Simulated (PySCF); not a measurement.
Neutral, closed-shell disiloxanol (`O[SiH2]O[SiH3]`): orbital levels, dipole, atomic charges and TDA excitation energies at the level CAM-B3LYP-D3(BJ)/def2-TZVPD (PySCF).

Calculation: CAM-B3LYP-D3(BJ)/def2-TZVPD run with PySCF.

```python
import json, numpy as np
from pyscf import gto, dft
from fastk import lowrank_exchange
atoms = """
O      2.021661    -0.295787     0.918140
Si     1.226389     0.598913    -0.199095
O     -0.237899    -0.017064    -0.545829
Si    -1.762386    -0.356138    -0.066623
H      2.376727    -1.154661     0.682071
H      1.978012     0.637081    -1.467406
H      1.077423     1.929876     0.411148
H     -2.640677    -0.340673    -1.252457
H     -1.803089    -1.694901     0.557994
H     -2.226646     0.653448     0.909547
"""
def scf(charge, spin, dm0=None):
    mol = gto.M(atom=atoms, basis='def2-tzvpd', ecp={}, charge=charge, spin=spin, verbose=4, max_memory=5040)
    mf = dft.KS(mol, xc='cam-b3lyp').density_fit(auxbasis="def2-universal-jkfit")
    mf.disp = 'd3bj'
    mf.grids.level = 3
    mf.conv_tol = 1e-8
    mf.max_cycle = 60
    mf.kernel(dm0)
    if not mf.converged:
        mf = mf.newton().run(mf.mo_coeff, mf.mo_occ).undo_soscf()
    return mf
mf = scf(0, 0)
lowrank_exchange(mf)  # same exchange matrices as the stock routine, built faster for response steps
e, occ = np.ravel(mf.mo_energy), np.ravel(mf.mo_occ)
ev = 27.211386245988
occupied, empty = np.sort(e[occ > 0]) * ev, np.sort(e[occ == 0]) * ev
print("highest occupied levels (eV):", np.round(occupied[-6:], 3))
print("lowest empty levels (eV):", np.round(empty[:6], 3))
res = dict(converged=bool(mf.converged), energy=mf.e_tot, dispersion=float(mf.get_dispersion()) if mf.do_disp() else 0.0, nlc=bool(mf.do_nlc()), nao=mf.mol.nao, cycles=mf.cycles,
           occupied=occupied[-8:].tolist(), empty=empty[:8].tolist(), dipole=mf.dip_moment().tolist(), s2=float(mf.spin_square()[0]),
           mulliken=mf.mulliken_pop(verbose=3)[1].tolist(), meta_lowdin=mf.mulliken_meta(verbose=3)[1].tolist())
mf.grids = dft.gen_grid.Grids(mf.mol).set(level=1).build()  # coarser grid for the response steps
res["stable_to_uks"] = bool(mf.stability(internal=False, external=True, return_status=True)[3])
for singlet, n in ((True, 6), (False, 3)):
    td = mf.TDA(); td.singlet = singlet; td.nstates = n; td.conv_tol = 1e-4; td.kernel(); td.analyze(verbose=3)
    res["singlets" if singlet else "triplets"] = dict(e=(td.e * ev).tolist(), converged=np.ravel(td.converged).tolist(), f=td.oscillator_strength().tolist() if singlet else None)
json.dump(res, open("result.json", "w"))
```

Output (fastk is a local helper that only speeds up exchange builds; the second block of atomic charges is the meta-Löwdin one):

```
nuclear repulsion = 231.873907414091
number of shells = 88
number of NR pGTOs = 314
number of NR cGTOs = 220
basis = def2-tzvpd
ecp = {}

******** <class 'pyscf.df.df_jk.DFRKS'> ********
method = DFRKS
initial guess = minao
damping factor = 0
level_shift factor = 0
DIIS = <class 'pyscf.scf.diis.CDIIS'>
diis_start_cycle = 1
diis_space = 8
diis_damp = 0
SCF conv_tol = 1e-08
SCF conv_tol_grad = None
SCF max_cycles = 60
direct_scf = False
XC library pyscf.dft.libxc version 7.1.2
    S. Lehtola, C. Steigemann, M. J. T. Oliveira, and M. A. L. Marques,  SoftwareX 7, 1–5 (2018)
XC functionals = cam-b3lyp
    T. Yanai, D. P. Tew, and N. C. Handy,  Chem. Phys. Lett. 393, 51 (2004)
radial grids:
    Treutler-Ahlrichs [JCP 102, 346 (1995); DOI:10.1063/1.469408] (M4) radial grids

becke partition: Becke, JCP 88, 2547 (1988); DOI:10.1063/1.454033
grids dens level: 3
symmetrized grids: False
small_rho_cutoff = 0
Initial guess from minao.
tot grids = 125376
******** <class 'pyscf.df.df.DF'> ********
auxbasis = def2-universal-jkfit
Create RSH-DF object <pyscf.df.df.DF object at 0x95616735590> for omega=0.33
******** <class 'pyscf.df.df.DF'> ********
auxbasis = auxmol.basis = def2-universal-jkfit
Calc dispersion correction with DFTD3.
Parameters: xc=cam-b3lyp, version=d3bj, atm=False
init E= -733.326771712048
  HOMO = -0.364456915698668  LUMO = -0.031242806214021  gap/eV = 9.06722
cycle= 1 E= -733.062391909419  delta_E= 0.264  |g|= 1.02  |ddm|= 2.44
  HOMO = -0.238951068358393  LUMO = 0.0241848161899495  gap/eV = 7.16029
cycle= 2 E= -732.913816170587  delta_E= 0.149  |g|= 1.39  |ddm|= 1.29
  HOMO = -0.377178788593423  LUMO = 0.0119321712711829  gap/eV = 10.58825
cycle= 3 E= -733.237999455935  delta_E= -0.324  |g|= 0.0575  |ddm|= 0.76
  HOMO = -0.370866512364021  LUMO = 0.0159894580970711  gap/eV = 10.52689
cycle= 4 E= -733.238526635056  delta_E= -0.000527  |g|= 0.0321  |ddm|= 0.0677
  HOMO = -0.373028984843365  LUMO = 0.0158323761121542  gap/eV = 10.58146
cycle= 5 E= -733.238672486003  delta_E= -0.000146  |g|= 0.0125  |ddm|= 0.0233
  HOMO = -0.373035310982107  LUMO = 0.0155354184658908  gap/eV = 10.57355
cycle= 6 E= -733.238697356066  delta_E= -2.49e-05  |g|= 0.00108  |ddm|= 0.00692
  HOMO = -0.373042609360786  LUMO = 0.0155132323032907  gap/eV = 10.57314
cycle= 7 E= -733.238697627542  delta_E= -2.71e-07  |g|= 0.000214  |ddm|= 0.00183
  HOMO = -0.373042637952362  LUMO = 0.0155202518943987  gap/eV = 10.57333
cycle= 8 E= -733.238697638288  delta_E= -1.07e-08  |g|= 4.08e-05  |ddm|= 0.000308
  HOMO = -0.373038399658842  LUMO = 0.0155212635469469  gap/eV = 10.57325
cycle= 9 E= -733.238697638954  delta_E= -6.66e-10  |g|= 7.85e-06  |ddm|= 7.32e-05
  HOMO = -0.37303986968395  LUMO = 0.0155209993697756  gap/eV = 10.57328
Extra cycle  E= -733.238697638975  delta_E= -2.17e-11  |g|= 4.77e-06  |ddm|= 1.73e-05
converged SCF energy = -733.238697638975
highest occupied levels (eV): [-12.858 -12.047 -11.433 -10.864 -10.432 -10.151]
lowest empty levels (eV): [0.422 0.885 0.986 1.37  1.793 1.888]
Calc dispersion correction with DFTD3.
Parameters: xc=cam-b3lyp, version=d3bj, atm=False
Dipole moment(X, Y, Z, Debye):  0.17759, -0.88138, -0.52039
 ** Mulliken atomic charges  **
charge of    0O =     -0.45251
charge of    1Si =      0.26816
charge of    2O =      0.07729
charge of    3Si =      0.22067
charge of    4H =      0.30566
charge of    5H =     -0.07607
charge of    6H =     -0.08720
charge of    7H =     -0.08324
charge of    8H =     -0.08422
charge of    9H =     -0.08854
 ** Mulliken atomic charges  **
charge of    0O =     -0.76027
charge of    1Si =      1.12361
charge of    2O =     -0.84328
charge of    3Si =      0.79508
charge of    4H =      0.35266
charge of    5H =     -0.15031
charge of    6H =     -0.14235
charge of    7H =     -0.12074
charge of    8H =     -0.12619
charge of    9H =     -0.12822
tot grids = 38016
rhf_real2complex: lowest eigs of H = [0.27132727 0.27547645 0.27917823]
<class 'pyscf.df.df_jk.DFRKS'> wavefunction is stable in the real -> complex stability analysis
rhf_external: lowest eigs of H = [0.25159993 0.25385376 0.25842499]
<class 'pyscf.df.df_jk.DFRKS'> wavefunction is stable in the RHF/RKS -> UHF/UKS stability analysis

******** <class 'pyscf.tdscf.rks.TDA'> for <class 'pyscf.df.df_jk.DFRKS'> ********
nstates = 6 singlet
deg_eia_thresh = 1.000e-03
wfnsym = None
conv_tol = 0.0001
eigh lindep = 1e-12
eigh level_shift = 0
eigh max_cycle = 100

Excitation energies (eV)
[7.50834379 7.65773669 7.76230098 8.08960319 8.34132796 8.44276148]

** Singlet excitation energies and oscillator strengths **
Excited State   1:      7.50834 eV    165.13 nm  f=0.0060
Excited State   2:      7.65774 eV    161.91 nm  f=0.0014
Excited State   3:      7.76230 eV    159.73 nm  f=0.0028
Excited State   4:      8.08960 eV    153.26 nm  f=0.0467
Excited State   5:      8.34133 eV    148.64 nm  f=0.0116
Excited State   6:      8.44276 eV    146.85 nm  f=0.0456

******** <class 'pyscf.tdscf.rks.TDA'> for <class 'pyscf.df.df_jk.DFRKS'> ********
nstates = 3 triplet
deg_eia_thresh = 1.000e-03
wfnsym = None
conv_tol = 0.0001
eigh lindep = 1e-12
eigh level_shift = 0
eigh max_cycle = 100

Excitation energies (eV)
[7.17936967 7.26745026 7.3803992 ]

** Triplet excitation energies and oscillator strengths **
Excited State   1:      7.17937 eV    172.70 nm  f=0.0000
Excited State   2:      7.26745 eV    170.60 nm  f=0.0000
Excited State   3:      7.38040 eV    167.99 nm  f=0.0000
```

Cost: very roughly 5 core-minutes.
